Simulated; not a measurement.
Polarisabilities and homonuclear dispersion coefficients (atomic units). Level of theory: scalar-relativistic Kohn-Sham, LDA (Slater exchange, VWN5 correlation), spin-unpolarised, spherical densities, finite nucleus; Fermi nuclear charge, rms radius of each element as measured or else 0.836 A^(1/3) + 0.57 fm (a radial shooting solver on a logarithmic mesh with Libxc functionals). Response by self-consistent Sternheimer equations with the Hartree and adiabatic LDA kernel, the relativistic mass of each level held fixed and spin-orbit coupling left out. For heavy and open-shell atoms this level of theory can miss by tens of per cent. "Uncoupled" leaves out the induced potential. Quadrupole and octupole values are given only where no p, d or f shell is open.

species      configuration  alpha1 (bohr^3)  alpha1, uncoupled  alpha2 (bohr^5)  alpha3 (bohr^7)     C6     C8  recommended alpha1
Ta2+         [Xe] 4f14 5d3            15.17              22.08                -                -  86.60      -                   -
Cm+           [Rn] 5f7 7s2            62.63              115.7                -                -  740.4      -                   -
Br       [Ar] 3d10 4s2 4p5            22.27              33.73                -                -  180.2      -            21 +/- 1
Hg                    [Hg]            33.76              68.34            245.4             3936  327.9  12490      33.91 +/- 0.34
Zn2+             [Ar] 3d10            2.998              3.830            10.30            37.33  8.113  99.80                   -
Re+      [Xe] 4f14 5d5 6s1            30.50              54.50                -                -  258.5      -                   -
Zr3+              [Kr] 4d1            5.663              8.181                -                -  23.49      -                   -

Recommended values: Schwerdtfeger and Nagle, table of static dipole polarisabilities (2023 update), measured or computed.

Beside tabulated values, note that spin-unpolarised runs miss the spin-polarisation part of the exchange energy of open shells.

Timing: 7 timed runs behind this took 0.66 to 6.7 s of wall time each (median 1.7 s), on one thread (processor not recorded).
